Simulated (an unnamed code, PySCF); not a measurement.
B(F)3(OH2) (BF₃H₂O), SMILES FB(F)F.O (of its parts, which are bonded in the computed structure), neutral, multiplicity 1.

Coordinates come from a B3LYP-D3(BJ)/def2-SVP optimisation.

Vertical ionisation energy (IE) and electron affinity (EA) in eV. Rows of orbital energies are one-electron estimates. Where ΔSCF, EOM or ADC give a negative EA the extra electron is unbound and the value depends on the basis.

| level | IE | EA |
|---|---|---|
| −ε(HOMO), −ε(LUMO), CAM-B3LYP/def2-TZVP (PySCF) | 12.54 | -0.45 |
| ΔSCF, CAM-B3LYP/def2-SVPD (unnamed code), final states of multiplicity 2 and 2 | 14.14 | -0.71 |

What vertical singlet–triplet gap does ΔSCF give with CAM-B3LYP/def2-SVPD (unnamed code)? (The exact figures need the calculation; the answer reports its results.)

8.88 eV (triplet above singlet where positive).
